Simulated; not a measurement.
Relaxations of different proposals for one formula. Bi(CH3)2. Multiplicity 2 throughout.

The numbers are results of PBE0-D3(BJ)/def2-TZVP with def2 ECPs, unrestricted, not measurements.

```
      start                                                                                                                                   first stationary point        final structure  point group  ΔE (kcal/mol)
-  --------  -------------------------------------------------------------------------------------------------------------------------------------------------------  ---------------------  -----------  -------------
A  bent 150                               first-order saddle (Cs; bent, 93°; against the end: another conformation, C–Bi–C–H torsions 0/60/120/180° against 60/180°)  same bonds, bent, 92°          C2v            0.0
B  bent 120                               first-order saddle (Cs; bent, 93°; against the end: another conformation, C–Bi–C–H torsions 0/60/120/180° against 60/180°)  same bonds, bent, 92°          C2v            0.0
C   bent 90                               first-order saddle (Cs; bent, 93°; against the end: another conformation, C–Bi–C–H torsions 0/60/120/180° against 60/180°)  same bonds, bent, 92°          C2v            0.0
D    linear  saddle of order 3 (D3d; linear; against the end: Bi–C 2.53 against 2.26 Å; sorted bond angles differing by up to 88°, perhaps another electronic state)  same bonds, bent, 92°          C2v            0.0
```

A symmetric start tends to keep its symmetry and may stop on a saddle point; such points were followed down their imaginary modes. ΔE is the electronic energy of the final structure above the lowest one found. Bonds are judged by distance (1.2 times the sum of covalent radii, 1.32 for bridging hydrogen, 1.5 where pieces are held stiffly; atoms across a flat four-ring of two O, N, S or halogen bridges, and doubly bridged s-block atoms, are not joined). An optimiser finds the nearest stationary point, so a lower structure may exist.
Spin–orbit coupling is left out, which matters for heavy atoms.
